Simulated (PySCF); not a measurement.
germyloxygermane (Ge₂H₆O), SMILES [GeH3][O][GeH3]. Heavy atoms are numbered as in [GeH3:1][O:2][GeH3:3]. Hydrogens are named by the atom that carries them.

The structure is a stationary point at PBE0-D3(BJ)/def2-SVP.

Computed with PBE/def2-TZVP run with PySCF.

Atomic charges (e), one atom of each kind:

```tsv
atom	Mulliken	meta-Löwdin	IAO
Ge1 (GeH3)	0.26	0.56	?
O2	-0.46	-0.75	?
H on Ge1	0.00	-0.05	?
```

Question: Complete the blanks. (An estimate is asked for; the answer gives what the named calculation found.)

Answer: 
- Ge1 (GeH3), IAO: 0.66
- O2, IAO: -0.78
- H on Ge1, IAO: -0.08
